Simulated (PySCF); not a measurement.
3-nitrotoluene, C7H7NO2.
Numbering: `[CH3:1][c:2]1[cH:3][cH:4][cH:5][c:6]([N+:7](=[O:8])[O-:9])[cH:10]1` (hydrogens: H11, H12, H13 on C1; H14 on C3; H15 on C4; H16 on C5; H17 on C10)

The same species was optimised twice, with GFN2-xTB and with PBE0-D3(BJ)/def2-SVP (PySCF), and the same property calculations (PySCF, gas phase) were run on both structures.

| coordinate | GFN2-xTB | PBE0-D3(BJ)/def2-SVP | change |
| --- | --- | --- | --- |
| C6–N7 (Å) | 1.441 | 1.470 | +0.029 |
| C2–C10 (Å) | 1.386 | 1.396 | +0.010 |
| C4–C5 (Å) | 1.383 | 1.392 | +0.009 |
| C2–C3 (Å) | 1.394 | 1.403 | +0.009 |
| C3–C4 (Å) | 1.385 | 1.393 | +0.008 |
| C1–C2 (Å) | 1.496 | 1.500 | +0.004 |
| N7–O9 (Å) | 1.213 | 1.211 | -0.002 |
| N7=O8 (Å) | 1.213 | 1.211 | -0.002 |
| C6–C10 (Å) | 1.389 | 1.391 | +0.002 |
| C5–C6 (Å) | 1.389 | 1.389 | 0.000 |
| C5–C6–C10 (°) | 121.5 | 122.6 | +1.1 |
| C4–C5–C6 (°) | 118.6 | 117.8 | -0.8 |
| C5–C6–N7 (°) | 119.4 | 118.7 | -0.7 |
| O8–N7–O9 (°) | 124.5 | 125.1 | +0.6 |
| N7–C6–C10 (°) | 119.1 | 118.7 | -0.4 |
| C3–C2–C10 (°) | 118.5 | 118.1 | -0.4 |
| C1–C2–C3 (°) | 120.4 | 120.8 | +0.4 |
| C6–N7–O9 (°) | 117.7 | 117.3 | -0.4 |
| C5–C6–N7–O8 (°) | 180 | -179 | +1 |

Rotational constants: A = 2710, B = 999.4, C = 733.4 MHz (GFN2-xTB) against A = 2680, B = 988.3, C = 725.3 MHz (PBE0-D3(BJ)/def2-SVP).

On the GFN2-xTB structure: HOMO (eV) -7.82 [PBE0/pcSseg-1]; LUMO (eV) -2.48 [PBE0/pcSseg-1]; dipole (D) 5.03 [PBE0/pcSseg-1]; GIAO shielding of C1 (ppm) 163.2 [PBE0/pcSseg-1]; GIAO shielding of C2 (ppm) 41.7 [PBE0/pcSseg-1]; GIAO shielding of C3 (ppm) 45.1 [PBE0/pcSseg-1]; GIAO shielding of C4 (ppm) 52.8 [PBE0/pcSseg-1]; GIAO shielding of C5 (ppm) 57.8 [PBE0/pcSseg-1]; GIAO shielding of C6 (ppm) 35.9 [PBE0/pcSseg-1]; GIAO shielding of N7 (ppm) -127.7 [PBE0/pcSseg-1]; GIAO shielding of O8/O9 (mean) (ppm) -288.4 [PBE0/pcSseg-1].

What do these properties become on the PBE0-D3(BJ)/def2-SVP structure?

```csv
property,level,on GFN2-xTB,on PBE0-D3(BJ)/def2-SVP,change
HOMO (eV),PBE0/pcSseg-1,-7.82,-7.79,+0.03
LUMO (eV),PBE0/pcSseg-1,-2.48,-2.41,+0.07
dipole (D),PBE0/pcSseg-1,5.03,4.92,-0.11
"energy, GFN2-xTB geometry as zero (kcal/mol)",PBE0/pcSseg-1,0.0,-0.4,-0.4
GIAO shielding of C1 (ppm),PBE0/pcSseg-1,163.2,161.4,-1.8
GIAO shielding of C2 (ppm),PBE0/pcSseg-1,41.7,39.8,-1.9
GIAO shielding of C3 (ppm),PBE0/pcSseg-1,45.1,43.3,-1.8
GIAO shielding of C4 (ppm),PBE0/pcSseg-1,52.8,50.6,-2.2
GIAO shielding of C5 (ppm),PBE0/pcSseg-1,57.8,57.3,-0.5
GIAO shielding of C6 (ppm),PBE0/pcSseg-1,35.9,32.0,-3.9
GIAO shielding of N7 (ppm),PBE0/pcSseg-1,-127.7,-128.2,-0.5
GIAO shielding of O8/O9 (mean) (ppm),PBE0/pcSseg-1,-288.4,-281.6,+6.8
```

The heavy atoms differ by 0.015 Å rms after alignment. Among bonds between heavy atoms C6–N7 changes most (+0.029 Å). Changes are differences of the printed values. Neither structure is proved a minimum here.

Conformer computed: `[CH3:1][c:2]1[cH:3][cH:4][cH:5][c:6]([N+:7](=[O:8])[O-:9])[cH:10]1`: C5–C6–N7–O8 -179°.

Wall-clock times with 17 atoms in the input: PBE0/pcSseg-1 NMR shielding (2 runs), 23 to 40 s each; PBE0-D3(BJ)/def2-SVP geometry optimisation, 60 s. They ran on one thread of AMD EPYC 9R45 (where recorded). Each time covers all that its run computed. Some hosts were shared with other jobs.
